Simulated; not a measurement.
The actinium ion Ac+, 88 electrons, occupied as [Rn] 7s2.

Method: scalar-relativistic Kohn-Sham, PBE, spin-unpolarised, spherical densities, finite nucleus; Fermi nuclear charge, rms radius 5.6697 fm; computed with a radial shooting solver on a logarithmic mesh with Libxc functionals.

Energy parts (hartree):
part                       energy
total                 -25691.2852
kinetic                29790.4203
electron-nucleus      -64648.9000
Hartree                 9611.6125
exchange-correlation    -444.4180

Orbitals (lengths in bohr, moments of r in powers of bohr; r(max) is where P^2 peaks; r(90%) holds 90 % of the orbital's charge):
orbital,occ.,eigenvalue (hartree),r(max),<r^2>,<1/r>,r(90%)
1s,2,-3932.058,0.008618,0.0002873,115.7,0.0264
2s,2,-726.1970,0.05080,0.004311,27.25,0.0939
2p,6,-610.2550,0.04303,0.003791,23.16,0.0909
3s,2,-181.3011,0.1435,0.02761,10.07,0.228
3p,6,-148.8111,0.1455,0.02926,8.909,0.238
3d,10,-119.0826,0.1188,0.02431,8.297,0.223
4s,2,-45.24486,0.3204,0.1287,4.380,0.483
4p,6,-34.61192,0.3409,0.1492,3.884,0.524
4d,10,-23.39058,0.3445,0.1639,3.507,0.559
4f,14,-11.31844,0.3020,0.1688,3.154,0.590
5s,2,-9.90845,0.6741,0.5702,1.942,1.01
5p,6,-6.70003,0.7486,0.7266,1.679,1.15
5d,10,-3.20834,0.8567,1.049,1.372,1.40
6s,2,-1.74972,1.462,2.843,0.8202,2.27
6p,6,-0.99350,1.744,4.299,0.6574,2.82
7s,2,-0.34047,3.549,17.27,0.3188,5.62

The highest occupied level is 7s at -9.265 eV. The density falls to 0.001 e/bohr^3 at r = 5.14 bohr. The electron density at the nucleus is 5.31e+06 e/bohr^3 (large components only). Summed over all electrons, <r^2> = 87.68 bohr^2, which gives a Langevin (diamagnetic) susceptibility term of -69.4 x 10^-6 cm^3/mol. For comparison, the ionisation energy in NIST's Atomic Spectra Database is 11.75 eV (semi-empirical). In exact Kohn-Sham theory the highest level is minus the ionisation energy, but local and semilocal functionals leave it too shallow, through self-interaction and a potential that decays too fast; potentials with the right tail come closer.

Beside tabulated values, note that scalar-relativistic runs lack spin-orbit coupling.

Time and hardware: the calculation behind this needed 0.14 s (wall time) on one thread (processor not recorded).
